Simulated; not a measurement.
Ra3+, 85 electrons, occupied as [Hg] 6p5. All-electron calculation, scalar-relativistic Kohn-Sham, LDA (Slater exchange, Perdew-Wang correlation), spin-polarised, spherical densities, point nucleus; open shells are filled with parallel spins first (spin-orbit coupling, left out, can overturn this in heavy ions). Program: a radial shooting solver on a logarithmic mesh with Libxc functionals.

Normalised radial functions P(r) = r R(r), r in bohr:

r           5d up  6p down
0.0025     0.0002   0.0074
0.002887   0.0003   0.0093
0.003361   0.0005   0.0118
0.003882   0.0007   0.0148
0.004519   0.0010   0.0187
0.005219   0.0015   0.0233
0.006075   0.0023   0.0293
0.007016   0.0033   0.0361
0.008168   0.0049   0.0447
0.009433   0.0071   0.0544
0.01098    0.0105   0.0663
0.01268    0.0150   0.0790
0.01465    0.0214   0.0929
0.01705    0.0309   0.1084
0.01969    0.0432   0.1229
0.02293    0.0610   0.1365
0.02648    0.0833   0.1460
0.03082    0.1141   0.1498
0.0356     0.1508   0.1448
0.04144    0.1978   0.1273
0.04786    0.2495   0.0969
0.05572    0.3085   0.0495
0.06434    0.3634  -0.0083
0.07491    0.4113  -0.0771
0.08651    0.4359  -0.1401
0.1007     0.4255  -0.1902
0.1163     0.3683  -0.2074
0.1354     0.2490  -0.1804
0.1564     0.0813  -0.1077
0.182     -0.1367   0.0098
0.2102    -0.3506   0.1362
0.2448    -0.5360   0.2475
0.2827    -0.6251   0.2939
0.3264    -0.5927   0.2566
0.38      -0.4114   0.1237
0.4389    -0.1179  -0.0637
0.5109     0.2680  -0.2695
0.5901     0.6361  -0.4087
0.6869     0.9502  -0.4397
0.7933     1.1236  -0.3362
0.9236     1.1538  -0.1037
1.067      1.0535   0.1830
1.242      0.8572   0.4839
1.434      0.6377   0.7051
1.669      0.4190   0.8280
1.928      0.2527   0.8292
2.245      0.1308   0.7282
2.592      0.0615   0.5729
3.018      0.0236   0.3920
3.485      0.0080   0.2407
4.057      0.0021   0.1238
4.686      0.0005   0.0562
5.455      0.0001   0.0202
6.3        0.0000   0.0063

5d up: eigenvalue -93.817 eV, 2 radial nodes at r = 0.166, 0.461 bohr, <r> = 0.994 bohr, 90 % of the charge inside 1.46 bohr. 6p down: eigenvalue -38.953 eV, 4 radial nodes at r = 0.0631, 0.180, 0.419, 0.975 bohr, <r> = 1.99 bohr, 90 % of the charge inside 2.86 bohr.

The run behind this took 0.33 s of wall time on one thread (processor not recorded).
